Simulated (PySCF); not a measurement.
This PySCF input asks for the NMR shieldings of SMILES ClC(Cl)(Cl)[SiH2][GeH2][GeH3], CH$_{7}$Cl$_{3}$Ge$_{2}$Si; the geometry comes from GFN2-xTB.

```python
import basis_set_exchange as bse
import numpy as np
from pyscf import gto, dft
from pyscf.prop import nmr

atoms = """
Cl   -1.489261    0.228561    1.794509
C    -1.854460    0.566581    0.091186
Cl   -3.574751    0.912472   -0.080373
Cl   -0.919986    1.993059   -0.394044
Si   -1.254531   -0.971707   -0.927256
Ge    0.907637   -1.139086   -0.043959
Ge    2.048132    0.893480    0.474417
H    -1.422007   -0.574324   -2.323796
H    -2.210926   -2.018373   -0.574781
H     1.771138   -1.944242   -0.992717
H     0.895927   -2.049493    1.159442
H     3.467009    0.604385    0.885004
H     1.468140    1.678053    1.606292
H     2.167259    1.820160   -0.696089
"""
names = dict.fromkeys(["Cl", "C", "Si", "Ge", "H"], "pcSseg-1")
basis = {el: gto.basis.parse(bse.get_basis(n, elements=[el], fmt="nwchem")) for el, n in names.items()}
mol = gto.M(atom=atoms, basis=basis, charge=0, verbose=0)
mf = dft.RKS(mol, xc="PBE0")
mf.grids.level = 2
mf.grids.alignment = dft.numint.BLKSIZE   # the property module wants whole blocks of grid points
mf.conv_tol = 1e-9
mf.kernel()

calc = nmr.RKS(mf)   # GIAO
C = mf.mo_coeff
Co = C[:, mf.mo_occ > 0]
resp = mf.gen_response(singlet=True, hermi=2)
def vind(x):   # induced exchange potential for any number of trial vectors
    d = np.einsum("pi,xij,qj->xpq", C, 2 * x.reshape(-1, C.shape[1], Co.shape[1]), Co, optimize=True)
    return np.einsum("xpq,pi,qj->xij", resp(d - d.transpose(0, 2, 1)), C, Co, optimize=True).ravel()
mo1, _ = nmr.rhf.solve_mo1(calc, with_cphf=vind)
sigma = calc.kernel(mo1)
for i, s in enumerate(sigma):   # ppm
    print("%2d %-2s %9.2f" % (i, mol.atom_pure_symbol(i), np.trace(s) / 3))
```

**Question.** Give the expected output.

**Answer.** 
```
 0 Cl    511.10
 1 C      73.74
 2 Cl    512.46
 3 Cl    514.40
 4 Si    360.07
 5 Ge   1702.51
 6 Ge   1632.94
 7 H      26.97
 8 H      26.84
 9 H      28.43
10 H      28.14
11 H      28.11
12 H      28.03
13 H      28.21
```

These numbers come from an equivalent density-fitted implementation of the same equations, which agrees with the script to about 0.01 ppm for H and up to a few tenths of a ppm for heavy atoms, so last digits may differ.

Relativistic effects, spin–orbit coupling among them, are left out; they matter for Ge and for the light atoms bonded to it.

Size and cost of the density-fitted run: 230 basis functions, 2.1 min wall time on 1 thread of an Arm Neoverse N1, shared host; peak memory 1.1 GiB.
